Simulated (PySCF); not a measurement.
C5H12O3Si (SMILES C=C[Si](OC)(OC)OC), singlet, geometry from GFN2-xTB.

The PySCF input:
```python
from pyscf import gto, scf, dft

mol = gto.Mole()
mol.atom = '''
    C     0.935943   -1.844854   -2.016695
    C     0.096260   -0.868445   -1.712864
    Si   -0.083505   -0.044196   -0.027172
    O     0.154078    1.574883   -0.140051
    C     1.280877    2.236941   -0.645149
    O     0.974438   -0.831105    0.917417
    C     1.046491   -0.856908    2.318828
    O    -1.547217   -0.179653    0.663971
    C    -2.741578    0.444732    0.280199
    H     1.595363   -2.257522   -1.272724
    H     0.998969   -2.271061   -3.006927
    H    -0.545963   -0.485853   -2.499484
    H     1.131012    3.306972   -0.496164
    H     2.186437    1.918787   -0.124066
    H     1.403396    2.030423   -1.710925
    H     0.069583   -1.080432    2.748639
    H     1.390645    0.105473    2.705220
    H     1.757789   -1.635551    2.597488
    H    -2.579606    1.505678    0.086385
    H    -3.454226    0.325393    1.097101
    H    -3.142678   -0.025354   -0.620746
'''
mol.basis = 'sto-3g'
mol.charge = 0
mol.spin = 0
mol.verbose = 4
mol.build()

mf = dft.RKS(mol)
mf.xc = 'b3lyp'
mf.kernel()
```

### Question
Estimate the Mulliken (on the basis functions themselves) charges in atom order that B3LYP/STO-3G (PySCF) returns for this input.

### Answer
C1 -0.17, C2 -0.28, Si3 1.12, O4 -0.40, C5 -0.13, O6 -0.40, C7 -0.12, O8 -0.40, C9 -0.12, H10 0.08, H11 0.07, H12 0.06, H13 0.08, H14 0.07, H15 0.07, H16 0.08, H17 0.07, H18 0.08, H19 0.08, H20 0.08, H21 0.07

### Question
Estimate the dipole moment that B3LYP/STO-3G returns for this input.

### Answer
0.67 D

### Question
Estimate the total energy that B3LYP/STO-3G returns for this input.

### Answer
-704.059911 Ha

### Question
Predict the HOMO-LUMO gap from B3LYP/STO-3G.

### Answer
6.90 eV
